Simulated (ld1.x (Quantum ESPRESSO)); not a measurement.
# Pseudopotential generation for polonium: ultrasoft, PBE, scalar-relativistic.

Po (Z = 84), ultrasoft, made with ld1.x (Quantum ESPRESSO) 7.5 (PBE, scalar-relativistic). Core [Xe] 4f14 5d10, reference 6s1.75 6p4.25. Waves: 6s (bound): rcut 1.55, rcutus 1.80 bohr; 6s channel at 3.6 Ry: rcut 1.55, rcutus 1.80 bohr; 6p (bound): rcut 1.60, rcutus 2.15 bohr; 6p channel at 0.05 Ry: rcut 1.60, rcutus 2.15 bohr; 6d channel at 0.4 Ry: rcut 2.10, rcutus 2.30 bohr; 6d channel at 3 Ry: rcut 2.10, rcutus 2.30 bohr. Local part: all-electron potential smoothed inside 1.40 bohr (lloc = -1). Core correction: none. Augmentation charge: built from norm-conserving waves at rcut, not smoothed further.

All-electron outer shells of the reference configuration (PBE, scalar-relativistic, ld1.x):

```
shell  level (eV)  outermost node (bohr)  outermost maximum (bohr)
   5p     -106.62                   0.47                      0.83
   5d      -33.63                   0.50                      0.99
   6s      -17.16                   0.96                      1.79
   6p       -5.79                   1.11                      2.30
```

(1) Estimate the cutoffs (Ry, on a coarse ladder) from which the occupation-weighted sum of valence levels, in a spherical-Bessel basis at the reference potential, stays within 10 and 1 mRy of its value at 400 Ry.

(2) What does a ghost test show?

(3) Is the overlap operator S = 1 + Σ q|β⟩⟨β| positive definite (Bessel basis up to 400 Ry)?

(4) Tests: 6s2 6p4; 6s2 6p3; 6s2 6p2; 6s0 6p6; 6s2 6p0; 6s1 6p4; 6s2 6p1. Which has the largest error in its energy relative to the reference configuration, and how large is it?

Results:

(1) 12 Ry and 30 Ry.

(2) Ghost states, extra bound levels that the all-electron valence spectrum of the same l lacks: s at -185.0 eV, p at -32.5 eV, d at -15.3 eV. A true bound ghost makes a file unfit for plane-wave use.

(3) Yes: its lowest eigenvalue is 0.44 (s channel).

(4) 6s0 6p6, with +204 meV (all-electron minus pseudo) on +20.40 eV.

Cost: the calculation behind this needed 1.9 s of wall time on one thread (processor not recorded).
